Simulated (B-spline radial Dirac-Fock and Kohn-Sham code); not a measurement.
## Am⁶¹⁺: eigenvalues, ΔSCF and the reference

System: americium as Am⁶¹⁺, configuration [Ar] 3d10 4s2 4p4.

The density-functional columns are spherical, spin-unpolarised Dirac-Kohn-Sham results without Breit or QED terms: −ε is minus the orbital energy of the initial state and ΔSCF the difference of two total energies. The reference in the last column comes from relaxed Dirac-Fock hole states (ΔSCF) with Breit and QED corrections and a finite nucleus. All numbers are from a B-spline atomic structure program, in eV; a selection of levels is shown. For the 1s level of heavy atoms much of the gap between ΔSCF and the reference is the Breit and QED part, -826.8 eV here; for other levels the error of the functional can be larger.

```
level    LDA −ε  LDA ΔSCF  Dirac-Fock
   1s  128681.3  129537.1    128710.6
   2s   27290.5   27488.5     27509.2
2p1/2   26520.3   26769.3     26658.4
   3s    9513.9    9595.3      9655.1
3p1/2    9168.6    9255.5      9280.3
3d3/2    7548.5    7637.6      7629.6
3d5/2    7328.4    7414.3      7413.2
   4s    4611.8    4653.8      4651.3
   4p    4207.7    4248.1      4237.3
```

Values without a named source are computed, but for edge energies of neutral atoms, which are taken from tables.
